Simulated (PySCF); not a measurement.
Intended: H₅AsSi, triplet, at the geometry of the source list (a higher spin typed on purpose: for a closed-shell molecule this is an excited state), PBE0/cc-pVDZ (PySCF).

Here is a job for PySCF.
```python
from pyscf import gto, scf, dft

mol = gto.Mole()
mol.atom = '''
    Si   -0.828300    0.081700   -0.090000
    As    1.411700   -0.167400   -0.658300
    H    -1.659200   -0.687700   -1.026200
    H    -1.225100    1.489800   -0.207900
    H    -1.181800   -0.359800    1.266700
    H     1.636600   -1.228700    0.384600
    H     1.846200    0.872100    0.331000
'''
mol.basis = 'cc-pvdz'
mol.charge = 0
mol.spin = 2
mol.verbose = 3
mol.build()

mf = dft.UKS(mol)
mf.xc = '0.25*HF + 0.75*PBE + PBE'
mf.kernel()
```

The log (banner, timings and long lists left out):

```
converged SCF energy = -2633.34465587423  <S^2> = 2.0517744  2S+1 = 3.03432
```

**Question.** Find the mistake and give the fix.

**Answer.** The text has no comma between exchange and correlation. The run ends without an error, but with the wrong result: -2633.34466 Eh against -2527.72048 Eh for the correct input (-105.62 Eh). Signs: functional in use 0.25*HF + 0.75*PBE + PBE in place of pbe0; <S^2> 2.05 in place of 2.01. Mend: '0.25*HF + 0.75*PBE, PBE'.
```diff
 mf = dft.UKS(mol)
-mf.xc = '0.25*HF + 0.75*PBE + PBE'
+mf.xc = 'pbe0'
 mf.kernel()
```
